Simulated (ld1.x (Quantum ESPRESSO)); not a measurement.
**Which setting gave this result? (thorium, TM)**

Base potential:

```json
{"Element": "Th", "Generator": "ld1.x (Quantum ESPRESSO) 7.5", "Type": "norm-conserving Troullier–Martins (Kleinman–Bylander form)", "Functional": "PBEsol", "Relativity": "non-relativistic", "Frozen core": "[Rn]", "Valence charge": "4", "Reference configuration": "5f0 6d1 7s0 7p0 (charge +3)", "Partial waves": "7p (bound, empty): rc 3.90 bohr; 6d (bound): rc 2.70 bohr; 5f (bound, empty): rc 1.85 bohr; 7s (bound, empty): rc 3.55 bohr", "Local potential": "the s channel", "Core correction": "Bessel-smoothed model core inside 0.95 bohr"}
```

Cutoffs, loose and tight: the cutoffs (Ry, on a coarse ladder) from which the occupation-weighted sum of valence levels, in a spherical-Bessel basis at the reference potential, stays within 10 and 1 mRy of its value at 400 Ry. They do not see the model core or the augmentation charge, which bear on the density cutoff. Test errors are all-electron minus pseudo excitation energies from the reference, over the configurations 5f0 6d2 7s2 7p0; 5f0 6d2 7s1 7p0; 5f0 6d2 7s0 7p0; 5f0 6d2 7s1.5 7p0; 5f1 6d2 7s0 7p0; 5f0 6d3 7s1 7p0; 5f0 6d2.5 7s1.5 7p0; variants that change the core or the reference have their own tests.

Only the scale of all radii but the core radius (base = 1) is moved:

| scale of all radii but the core radius (base = 1) | cutoff, loose | cutoff, tight | bound ghosts | largest test error (meV) | median size of the test errors |
| --- | --- | --- | --- | --- | --- |
| 0.76 | 8 Ry | 30 Ry | p, s (extra level of the local part) | -2230 | 116.2 meV |
| 0.82 | 8 Ry | 18 Ry | p, s (extra level of the local part) | -2236 | 188.4 meV |
| 0.89 | 8 Ry | 18 Ry | none | -2245 | 196.7 meV |
| 0.96 | 8 Ry | 18 Ry | none | -2242 | 211.4 meV |
| 1.11 | 8 Ry | 10 Ry | none | -2157 | 217.7 meV |
| 1.18 | 8 Ry | 10 Ry | none | -2103 | 219.6 meV |
| 1.24 | 8 Ry | 10 Ry | none | -2037 | 223.1 meV |
| 1.32 | 8 Ry | 12 Ry | none | -1917 | 233.2 meV |
| 1.36 | 8 Ry | 12 Ry | none | -1871 | 237.9 meV |

**Question.** One more run gave cutoff, loose: 8 Ry; cutoff, tight: 15 Ry; bound ghosts: none; largest test error (meV): -2214; median size of the test errors: 216.0 meV. Which value of the scale of all radii but the core radius (base = 1) was used?

**Answer.** 1.04. The median size of the test errors moves one way along this sweep, from 116.2 meV at 0.76 to 237.9 meV at 1.36, which places the run between 0.96 and 1.11.

Run times: 11 timed runs behind this needed 2 to 2.1 s of wall time each (median 2 s), on one thread (processor not recorded).
